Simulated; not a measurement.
Start from `[F][Ge]([F])([Cl])[Br]` and change one atom or group to get `N#[C][Ge]([F])([F])[Cl]`.

PBE0-D4/def2-TZVP geometries, multiplicity 1.

Scalar relativity is left out up to krypton.

| property | `[F][Ge]([F])([Cl])[Br]` |
| --- | --- |
| LUMO energy (PBE0/def2-TZVPP) / eV | -2.13 |
| HOMO–LUMO gap (B3LYP/def2-TZVPP) / eV | 6.82 |
| HOMO energy (PBE0/def2-TZVPP) / eV | -9.57 |
| LUMO energy (PBE/def2-TZVPP) / eV | -3.11 |
| zero-point energy (PBE0-D4/def2-TZVP) / kJ/mol | 19.2 |
| HOMO–LUMO gap (ωB97M-V/def2-TZVPP) / eV | 11.77 |

Q: What does the change do to each property? (Estimate.)

A: the program gave:
```tsv
property	`N#[C][Ge]([F])([F])[Cl]`	shift
LUMO energy (PBE0/def2-TZVPP) / eV	-1.65	0.48
HOMO–LUMO gap (B3LYP/def2-TZVPP) / eV	8.41	1.59
HOMO energy (PBE0/def2-TZVPP) / eV	-10.66	-1.09
LUMO energy (PBE/def2-TZVPP) / eV	-2.67	0.44
zero-point energy (PBE0-D4/def2-TZVP) / kJ/mol	38.4	19.2
HOMO–LUMO gap (ωB97M-V/def2-TZVPP) / eV	13.49	1.72
```

With PBE0 the HOMO falls by 1.09 eV and the LUMO rises by 0.48 eV, so the gap widens by about 1.57 eV. PBE moves the HOMO by -0.96 eV and ωB97M-V by -1.17 eV. The zero-point energy changes by 19.2 kJ/mol with +3 modes.

B3LYP here is the variant with VWN-RPA as its local correlation; programs differ in this.

Spin–orbit coupling is left out; it splits and shifts lone-pair levels of the heavy atoms by tenths of an eV.

Positive LUMOs are unbound, so they and the gaps depend on the basis.

Wall times of runs on species here (5 to 6 atoms): PBE0-D4/def2-TZVPP single point (2 runs), 1.5 to 2.1 s each; B97M-V/def2-TZVPP single point (2 runs), 2.5 to 2.8 s each; PBE0-D4/def2-TZVP relaxation (2 runs), 12 to 16 s each; PBE0-D4/def2-TZVP vibrational analysis (2 runs), 35 to 58 s each. They ran on 4 threads of Intel Xeon 6975P-C (where recorded). Some hosts were shared, so the times are rough. The program was a development build.
